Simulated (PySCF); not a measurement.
The aim was a calculation of ClK, charge +1, doublet, at a GFN2-xTB geometry (such geometries of metal compounds can be far from the true shape) (a state made from the parent by changing its charge; the spin is typed, not shown lowest) with CAMB3LYP/def2-SVP in PySCF.

PySCF was given this input:
```python
from pyscf import gto, scf, dft

mol = gto.M(
    atom='''
K    -0.000000   -0.000000   -1.529408
Cl    0.000000    0.000000    1.709339
''',
    basis='def2-svp',
    charge=1,
    spin=1,
    verbose=4,
)

mf = dft.UKS(mol)
mf.xc = 'camb3lyp'
mf.omega = 0
mf.kernel()
```

Output, abridged:

```
PySCF version 2.14.0

[INPUT] verbose = 4
[INPUT] num. atoms = 2
[INPUT] num. electrons = 35
[INPUT] charge = 1
[INPUT] spin (= nelec alpha-beta = 2S) = 1
[INPUT] symmetry False subgroup None
[INPUT] Mole.unit = angstrom
[INPUT] Symbol           X                Y                Z      unit          X                Y                Z       unit  Magmom
[INPUT]  1 K      0.000000000000   0.000000000000  -1.529408000000 AA    0.000000000000   0.000000000000  -2.890162252719 Bohr   0.0
[INPUT]  2 Cl     0.000000000000   0.000000000000   1.709339000000 AA    0.000000000000   0.000000000000   3.230182564038 Bohr   0.0

nuclear repulsion = 52.774804307703
number of shells = 18
number of NR pGTOs = 87
number of NR cGTOs = 42
basis = def2-svp
ecp = {}

******** <class 'pyscf.dft.uks.UKS'> ********
method = UKS
initial guess = minao
damping factor = 0
level_shift factor = 0
DIIS = <class 'pyscf.scf.diis.CDIIS'>
diis_start_cycle = 1
diis_space = 8
diis_damp = 0
SCF conv_tol = 1e-09
SCF conv_tol_grad = None
SCF max_cycles = 50
direct_scf = True
direct_scf_tol = 1e-13
number electrons alpha = 18  beta = 17
XC library pyscf.dft.libxc version 7.1.2
    S. Lehtola, C. Steigemann, M. J. T. Oliveira, and M. A. L. Marques,  SoftwareX 7, 1–5 (2018)
XC functionals = camb3lyp
    T. Yanai, D. P. Tew, and N. C. Handy,  Chem. Phys. Lett. 393, 51 (2004)
radial grids:
    Treutler-Ahlrichs [JCP 102, 346 (1995); DOI:10.1063/1.469408] (M4) radial grids

becke partition: Becke, JCP 88, 2547 (1988); DOI:10.1063/1.454033
pruning grids: <function nwchem_prune>
grids dens level: 3
symmetrized grids: False
atomic radii adjust function: <function treutler_atomic_radii_adjust>
small_rho_cutoff = 0
Set gradient conv threshold to 3.16228e-05
tot grids = 38920
init E= -1084.47744636957

cycle= 1 E= -1084.57606396002  delta_E= -0.0986  |g|= 0.114  |ddm|= 1.18
cycle= 2 E= -1084.58301414525  delta_E= -0.00695  |g|= 0.0271  |ddm|= 0.156
cycle= 3 E= -1084.58346523811  delta_E= -0.000451  |g|= 0.00732  |ddm|= 0.0357
cycle= 4 E= -1084.58350484962  delta_E= -3.96e-05  |g|= 0.000677  |ddm|= 0.0119
cycle= 5 E= -1084.58350527652  delta_E= -4.27e-07  |g|= 0.000148  |ddm|= 0.00156
cycle= 6 E= -1084.58350530126  delta_E= -2.47e-08  |g|= 3.05e-05  |ddm|= 0.00039
cycle= 7 E= -1084.58350530237  delta_E= -1.11e-09  |g|= 5.63e-06  |ddm|= 7.34e-05
cycle= 8 E= -1084.58350530241  delta_E= -3.62e-11  |g|= 8.57e-07  |ddm|= 1.28e-05
Extra cycle  E= -1084.58350530241  delta_E= -1.36e-12  |g|= 2.97e-07  |ddm|= 1.42e-06
converged SCF energy = -1084.58350530241  <S^2> = 0.75604515  2S+1 = 2.006036
```

**Question.** Find the mistake and give the fix.

**Answer.** mf.omega = 0 was set on a range-separated functional. The run ends without an error, but with the wrong result: -1084.58351 Eh against -1059.70736 Eh for the correct input (-24.88 Eh). The sign is the far too low total energy; <S^2> (0.756 against 0.752) is normal for a doublet in both runs and does not reveal the mistake. Mend: drop the line.
```diff
 mf.xc = 'camb3lyp'
-mf.omega = 0
 mf.kernel()
```
